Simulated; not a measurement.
Nudged elastic band run: AlFH4NOP

input.yaml

```yaml
crystal:
  periodic: [false, false, false]
  atoms:
    - { symbol: "N", position_ang: [1.434879, 0.983913, -0.205472] }
    - { symbol: Al, position_ang: [0.888548, -0.623809, 0.302964] }
    - { symbol: F, position_ang: [1.973189, -1.720492, 0.976801] }
    - { symbol: P, position_ang: [-1.341111, -1.215266, -0.140348] }
    - { symbol: O, position_ang: [-1.810033, 0.416205, -0.436672] }
    - { symbol: H, position_ang: [0.76762, 1.672123, -0.562381] }
    - { symbol: H, position_ang: [2.368229, 1.389605, -0.117211] }
    - { symbol: H, position_ang: [-1.673146, -1.326368, 1.2704] }
    - { symbol: H, position_ang: [-2.519674, 0.377789, -1.105181] }
basis:
  gaussian: { orbitals: def2-SVP }
hamiltonian:
  xc: pbe
  dispersion: d4
neb:
  order_check: false
  images: 7
  f_tol: 0.03
  max_iterations: 60
  final_atoms:
    - { symbol: "N", position_ang: [1.38645815, 0.95730397, -0.04692072] }
    - { symbol: Al, position_ang: [1.06552486, -0.78626173, 0.1889615] }
    - { symbol: F, position_ang: [2.42436874, -1.75877868, 0.44566489] }
    - { symbol: P, position_ang: [-1.00612475, -1.74318935, 0.17050426] }
    - { symbol: O, position_ang: [-1.86655169, 0.09977916, -0.1546705] }
    - { symbol: H, position_ang: [0.67744945, 1.66888482, -0.22852574] }
    - { symbol: H, position_ang: [2.31647688, 1.3805427, -0.02844358] }
    - { symbol: H, position_ang: [-2.4965392, 0.18283466, 0.59035886] }
    - { symbol: H, position_ang: [-2.41256145, -0.04741555, -0.95402896] }
  initial_path:
    images:
      - { positions_ang: [[1.434879, 0.983913, -0.205472], [0.888548, -0.623809, 0.302964], [1.973189, -1.720492, 0.976801], [-1.341111, -1.215266, -0.140348], [-1.810033, 0.416205, -0.436672], [0.76762, 1.672123, -0.562381], [2.368229, 1.389605, -0.117211], [-1.673146, -1.326368, 1.2704], [-2.519674, 0.377789, -1.105181]] }
      - { positions_ang: [[1.46171669, 1.04203878, -0.18039163], [0.86954084, -0.58508651, 0.31602099], [1.89078035, -1.65775713, 1.12389653], [-1.27120744, -1.22282452, -0.2674503], [-1.89775181, 0.27487344, -0.28283077], [0.79161852, 1.66707987, -0.63568677], [2.38996805, 1.32036934, -0.22329415], [-1.69236425, -1.32660108, 1.05661705], [-2.45379995, 0.4416078, -0.92398095]] }
      - { positions_ang: [[1.48855437, 1.10016456, -0.15531126], [0.85053367, -0.54636402, 0.32907799], [1.80837171, -1.59502226, 1.27099207], [-1.20130389, -1.23038303, -0.3945526], [-1.98547062, 0.13354188, -0.12898955], [0.81561704, 1.66203675, -0.70899253], [2.4117071, 1.25113368, -0.32937731], [-1.71158249, -1.32683416, 0.84283409], [-2.3879259, 0.5054266, -0.74278091]] }
      - { positions_ang: [[1.51539206, 1.15829035, -0.13023088], [0.83152651, -0.50764153, 0.34213498], [1.72596306, -1.53228739, 1.4180876], [-1.13140033, -1.23794155, -0.5216549], [-2.07318943, -0.00778967, 0.02485168], [0.83961557, 1.65699362, -0.7822983], [2.43344615, 1.18189802, -0.43546046], [-1.73080074, -1.32706724, 0.62905114], [-2.32205185, 0.56924539, -0.56158086]] }
      - { positions_ang: [[1.54222975, 1.21641613, -0.10515051], [0.81251935, -0.46891904, 0.35519197], [1.64355441, -1.46955252, 1.56518313], [-1.06149678, -1.24550007, -0.6487572], [-2.16090825, -0.14912123, 0.1786929], [0.86361409, 1.6519505, -0.85560407], [2.4551852, 1.11266236, -0.54154361], [-1.75001898, -1.32730032, 0.41526819], [-2.2561778, 0.63306419, -0.38038081]] }
      - { positions_ang: [[1.50328685, 1.15163809, -0.09059306], [0.87577073, -0.54825471, 0.31363435], [1.83875799, -1.54185906, 1.28530357], [-1.04765377, -1.36992239, -0.44394183], [-2.08731911, -0.08689614, 0.09535205], [0.81707293, 1.65618408, -0.69883448], [2.42050812, 1.17963245, -0.4132686], [-1.93664904, -0.94976658, 0.45904086], [-2.29527371, 0.46294426, -0.52379285]] }
      - { positions_ang: [[1.46434395, 1.08686005, -0.07603562], [0.9390221, -0.62759039, 0.27207674], [2.03396157, -1.6141656, 1.00542401], [-1.03381076, -1.49434471, -0.23912647], [-2.01372997, -0.02467104, 0.0120112], [0.77053177, 1.66041766, -0.5420649], [2.38583104, 1.24660253, -0.28499359], [-2.12327909, -0.57223283, 0.50281352], [-2.33436962, 0.29282432, -0.66720488]] }
      - { positions_ang: [[1.42540105, 1.02208201, -0.06147817], [1.00227348, -0.70692606, 0.23051912], [2.22916516, -1.68647214, 0.72554445], [-1.01996775, -1.61876703, -0.03431111], [-1.94014083, 0.03755406, -0.07132965], [0.72399061, 1.66465124, -0.38529532], [2.35115396, 1.31357262, -0.15671859], [-2.30990914, -0.19469908, 0.54658619], [-2.37346554, 0.12270439, -0.81061692]] }
      - { positions_ang: [[1.38645815, 0.95730397, -0.04692072], [1.06552486, -0.78626173, 0.1889615], [2.42436874, -1.75877868, 0.44566489], [-1.00612475, -1.74318935, 0.17050426], [-1.86655169, 0.09977916, -0.1546705], [0.67744945, 1.66888482, -0.22852574], [2.31647688, 1.3805427, -0.02844358], [-2.4965392, 0.18283466, 0.59035886], [-2.41256145, -0.04741555, -0.95402896]] }
```

Command:

```bash
$ dft run input.yaml --threads 2 --pin off --max-ram 3072MiB --backend cpu --events-out ev --progress --plain --runs-dir out
```

Output, in part (warnings, iteration lines, the closing report on the highest movable image, with atoms numbered from 0):

```
NEB end point (image 0): max|allowed force component| = 1.946e-2 eV/Å (the criterion of neb.relax_end_points is 1.000e-2)
NEB end point (image 8): max|allowed force component| = 1.894e-2 eV/Å (the criterion of neb.relax_end_points is 1.000e-2)
NEB iter   1: max|band force component| = 1.970e1 eV/Å  barrier→ = 7.1135 eV  barrier← = 5.3207 eV  Δτ_max = 0.1977 Å  (257 SCF iters)
NEB iter   2: max|band force component| = 4.519e0 eV/Å  barrier→ = 3.3306 eV  barrier← = 1.5377 eV  Δτ_max = 0.2000 Å  (233 SCF iters)
NEB iter   3: max|band force component| = 2.526e0 eV/Å  barrier→ = 2.6153 eV  barrier← = 0.8224 eV  Δτ_max = 0.1989 Å  (226 SCF iters)
NEB iter   4: max|band force component| = 1.333e0 eV/Å  barrier→ = 2.3090 eV  barrier← = 0.5161 eV  Δτ_max = 0.2000 Å  (237 SCF iters)
NEB iter   5: max|band force component| = 1.131e0 eV/Å  barrier→ = 2.1582 eV  barrier← = 0.3653 eV  Δτ_max = 0.1900 Å  (231 SCF iters)
NEB iter   6: max|band force component| = 1.177e0 eV/Å  barrier→ = 2.0666 eV  barrier← = 0.2737 eV  Δτ_max = 0.2000 Å  (227 SCF iters)
NEB iter   7: max|band force component| = 1.566e0 eV/Å  barrier→ = 2.1902 eV  barrier← = 0.3973 eV  Δτ_max = 0.1000 Å  (225 SCF iters)
NEB iter   8: max|band force component| = 1.142e0 eV/Å  barrier→ = 2.1406 eV  barrier← = 0.3477 eV  Δτ_max = 0.1004 Å  (214 SCF iters)
NEB iter   9: max|band force component| = 7.817e-1 eV/Å  barrier→ = 2.1014 eV  barrier← = 0.3085 eV  Δτ_max = 0.1007 Å  (204 SCF iters)
NEB iter  10: max|band force component| = 1.557e0 eV/Å  barrier→ = 2.0497 eV  barrier← = 0.2568 eV  Δτ_max = 0.0502 Å  (207 SCF iters)
NEB iter  11: max|band force component| = 3.859e-1 eV/Å  barrier→ = 1.9817 eV  barrier← = 0.1888 eV  CI = image 5  Δτ_max = 0.0997 Å  (208 SCF iters)
NEB iter  12: max|band force component| = 4.866e-1 eV/Å  barrier→ = 2.0481 eV  barrier← = 0.2552 eV  CI = image 5  Δτ_max = 0.0967 Å  (200 SCF iters)
NEB iter  13: max|band force component| = 3.727e-1 eV/Å  barrier→ = 2.0926 eV  barrier← = 0.2997 eV  CI = image 5  Δτ_max = 0.0485 Å  (205 SCF iters)
NEB iter  14: max|band force component| = 2.147e-1 eV/Å  barrier→ = 2.0981 eV  barrier← = 0.3052 eV  CI = image 5  Δτ_max = 0.0464 Å  (204 SCF iters)
NEB iter  15: max|band force component| = 1.793e-1 eV/Å  barrier→ = 2.0946 eV  barrier← = 0.3017 eV  CI = image 5  Δτ_max = 0.0231 Å  (199 SCF iters)
NEB iter  16: max|band force component| = 9.313e-2 eV/Å  barrier→ = 2.0916 eV  barrier← = 0.2987 eV  CI = image 5  Δτ_max = 0.0327 Å  (205 SCF iters)
NEB iter  17: max|band force component| = 9.872e-2 eV/Å  barrier→ = 2.0896 eV  barrier← = 0.2967 eV  CI = image 5  Δτ_max = 0.0164 Å  (203 SCF iters)
NEB iter  18: max|band force component| = 1.549e-1 eV/Å  barrier→ = 2.0893 eV  barrier← = 0.2964 eV  CI = image 5  Δτ_max = 0.0082 Å  (201 SCF iters)
NEB iter  19: max|band force component| = 3.223e-2 eV/Å  barrier→ = 2.0891 eV  barrier← = 0.2962 eV  CI = image 5  Δτ_max = 0.0164 Å  (188 SCF iters)
NEB iter  20: max|band force component| = 2.027e-2 eV/Å  barrier→ = 2.0889 eV  barrier← = 0.2961 eV  CI = image 5  Δτ_max = 0.0000 Å  (412 SCF iters)
Total energy: -22181.55418147 eV, -815.1570809715 hartree
Atom 0 at     1.375416     0.956990    -0.101981 Å, force     0.008810     0.003193     0.008140 eV/Å
Atom 1 at     0.976871    -0.735985     0.255563 Å, force     0.007790    -0.003145    -0.014545 eV/Å
Atom 2 at     2.184604    -1.746683     0.854565 Å, force    -0.002214    -0.000441     0.002271 eV/Å
Atom 3 at    -1.136226    -1.613499    -0.084813 Å, force    -0.008499    -0.004973     0.007409 eV/Å
Atom 4 at    -1.805894     0.281155    -0.400153 Å, force     0.002715     0.016628    -0.021750 eV/Å
Atom 5 at     0.695359     1.632757    -0.455801 Å, force    -0.006844    -0.006407     0.000181 eV/Å
Atom 6 at     2.296277     1.387402     0.000403 Å, force     0.001391     0.007187     0.000298 eV/Å
Atom 7 at    -1.791532    -0.320255     0.667662 Å, force    -0.008710    -0.005909     0.007696 eV/Å
Atom 8 at    -2.706375     0.111817    -0.752544 Å, force     0.005561    -0.006133     0.010300 eV/Å
Dipole moment:    -0.467976     0.528896    -0.168819 e Å
```

It converged. A vibrational analysis at the climbing image gives one clearly imaginary mode, 1165i cm⁻¹: a first-order saddle point. The orbitals stay closed-shell, which can raise the energy where a bond breaks towards radicals; this wasn't checked here.

Final band (atoms are numbered from 1 in the order of the input):

```tsv
image	path coordinate (Å)	energy (kcal/mol)	P4–H8 (Å)	O5–H8 (Å)
0	0.00	0.0	1.45	2.44
1	0.38	0.2	1.46	2.45
2	0.77	1.3	1.46	2.41
3	1.15	10.2	1.43	2.08
4	1.54	33.4	1.45	1.66
5	1.92	48.2	1.63	1.23
6	2.41	42.9	2.17	0.99
7	2.89	41.5	2.45	0.98
8	3.38	41.3	2.47	0.98
```

Time of the run: 3.4 min on 2 threads of Intel(R) Xeon(R) Platinum 8488C (Sapphire Rapids) (shared host), peak memory 0.16 GiB.
